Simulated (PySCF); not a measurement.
Isomers of CH5NSi2. Gas-phase values, no solvent. One relaxed conformer stands for each flexible species; it need not be the lowest. Strings in code marks are SMILES.

These are PySCF with PBE-D3(BJ)/def2-TZVP // B3LYP-D3(BJ)/def2-TZVP values and carry that method's errors. All candidates: neutral, multiplicity 1. Excitations are Tamm–Dancoff values on a coarser integration grid. The basis has no diffuse functions, so Rydberg states are missing or too high.

```yaml
HOMO: -4.85 eV
brightest of the four lowest singlets (TDA): 3.90 eV
T1 excitation (TDA): 1.88 eV
```

### Question
Identify which member has these values.
(A) `N=C=[SiH][SiH3]`
(B) `C1=[SiH][SiH2]N1`
(C) `C=N[SiH]=[SiH2]` (C–N–Si–Si torsion 168°)
(D) `[H]/N=[SiH]\C=[SiH2]` (N–Si–C–Si torsion 180°)

### Answer
B, `C1=[SiH][SiH2]N1`. The others give `N=C=[SiH][SiH3]`: -5.32 eV, 4.23 eV, 2.18 eV; `[H]/N=[SiH]\C=[SiH2]` (N–Si–C–Si torsion 180°): -5.70 eV, 3.33 eV, 2.18 eV; `C=N[SiH]=[SiH2]` (C–N–Si–Si torsion 168°): -5.19 eV, 3.61 eV, 1.50 eV
